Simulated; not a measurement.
Reaction (redistribution): `N[SiH](N)O` + `C[AsH]C[SiH3]` → `N[Si](N)(O)[SiH3]` + `C[AsH]C`

Program: an electronic-structure code. Geometries: PBE0-D4/def2-TZVP. ΔE: electronic, gas phase. CCSD(T)/CBS is the MP2 limit (def2-TZVPP, def2-QZVPP) plus CCSD(T) − MP2 in def2-TZVPP, frozen cores. DFT in def2-TZVPP. B3LYP here is the variant with VWN-RPA as its local correlation; programs differ in this. For As outer-core shells are correlated without core-valence functions, which leaves a few kJ/mol of doubt a bond. Scalar relativity is left out up to krypton. Each species was taken in one conformer, which may not be the lowest.

`N[SiH](N)O`:

Z-matrix (Å, degrees):
```
Si
N 1 1.706
O 1 1.648 2 119.3
N 1 1.713 2 104.7 3 119.0
H 1 1.482 2 106.1 3 -114.4
H 2 1.007 1 121.6 3 -73.1
H 2 1.006 1 120.9 3 78.5
H 3 0.959 1 116.3 2 67.1
H 4 1.007 1 119.8 2 -170.5
H 4 1.007 1 119.6 2 45.7
```

`C[AsH]C[SiH3]`:

Z-matrix (Å, degrees):
```
C
As 1 1.969
H 1 1.090 2 111.8
H 1 1.091 2 109.1 3 121.3
H 1 1.091 2 108.4 3 -120.8
C 2 1.976 1 98.2 3 47.7
H 2 1.527 1 95.3 3 -48.4
Si 6 1.870 2 112.7 1 -156.5
H 6 1.094 2 106.9 1 83.4
H 6 1.093 2 110.0 1 -33.6
H 8 1.488 6 110.4 2 -53.2
H 8 1.488 6 110.0 2 66.5
H 8 1.489 6 110.9 2 -173.5
```

`N[Si](N)(O)[SiH3]`:

Z-matrix (Å, degrees):
```
Si
N 1 1.709
O 1 1.651 2 118.7
N 1 1.719 2 103.8 3 117.8
Si 1 2.344 2 107.5 3 -116.0
H 2 1.006 1 121.6 3 75.1
H 2 1.008 1 121.2 3 -77.4
H 3 0.960 1 116.5 2 63.4
H 4 1.008 1 119.4 2 48.1
H 4 1.008 1 119.2 2 -170.2
H 5 1.491 1 110.2 2 -66.8
H 5 1.491 1 111.9 2 52.6
H 5 1.489 1 111.3 2 173.6
```

`C[AsH]C`:

Cartesian coordinates in Å:
```
C 0.272 0.129 1.463
As 0.639 0.931 -0.297
C -0.649 -0.133 -1.338
H -0.691 0.500 1.818
H 1.042 0.443 2.168
H 0.244 -0.959 1.415
H 1.841 0.043 -0.609
H -1.655 0.227 -1.116
H -0.460 0.014 -2.402
H -0.584 -1.195 -1.101
```

```
             level  ΔE (kJ/mol)  difference from CCSD(T)/CBS
            PBE-D4         -6.1                        -16.9
         r2SCAN-D4          2.7                         -8.1
           PBE0-D4         -1.1                        -11.9
          B3LYP-D4          3.5                         -7.3
           ωB97X-V          5.6                         -5.2
           ωB97M-V         12.0                          1.2
            B2PLYP          9.2                         -1.6
               PBE         -5.7                        -16.5
            r2SCAN          3.0                         -7.8
              PBE0         -0.6                        -11.4
             B3LYP          4.1                         -6.7
     HF/def2-TZVPP         15.3                          4.5
    MP2/def2-TZVPP         17.5                          6.7
SCS-MP2/def2-TZVPP         17.2                          6.4
   CCSD/def2-TZVPP         11.0                          0.2
CCSD(T)/def2-TZVPP         10.2                         -0.6
     HF/def2-QZVPP         15.9                          5.1
    MP2/def2-QZVPP         18.0                          7.2
SCS-MP2/def2-QZVPP         17.5                          6.7
      HF/CBS(def2)         16.0                          5.2
     MP2/CBS(def2)         18.0                          7.2
    CCSD/CBS(def2)         11.5                          0.7
       CCSD(T)/CBS         10.8                            0
```

Largest T1 diagnostic among the species: 0.012.

From PBE to PBE0 (25 % exact exchange), in def2-TZVPP and without D4, ΔE moves by +5.1 kJ/mol.

CCSD(T)/CBS has its own doubt, a few kJ/mol and more with outer-core shells, so smaller differences from it don't rank the levels.

Wall-clock times of runs on species here (10 to 13 atoms): PBE-D4/def2-TZVPP single point (4 runs), 2.1 to 4.3 s each on 2 to 4 threads, plus one NVIDIA H100 GPU for one of the runs; r2SCAN-D4/def2-TZVPP single point (4 runs), 2.3 to 8 s each on 2 to 4 threads, plus one NVIDIA H100 GPU for one of the runs; wB97X-V/def2-TZVPP single point (4 runs), 2.6 to 12 s each on 2 to 4 threads, plus one NVIDIA H100 GPU for one of the runs; wB97M-V/def2-TZVPP single point (4 runs), 2.8 to 18 s each on 2 to 4 threads, plus one NVIDIA H100 GPU for one of the runs; PBE0-D4/def2-TZVP relaxation (4 runs), 22 to 64 s each on 2 to 4 threads, plus one NVIDIA H100 GPU for one of the runs; PBE0-D4/def2-TZVP vibrational analysis (3 runs), 2.7 to 3.7 min each on 2 to 4 threads. They ran on AMD EPYC 7R13 or virtual AMD Turin (where recorded). Some hosts and some GPUs were shared with other jobs. The program was a development build.
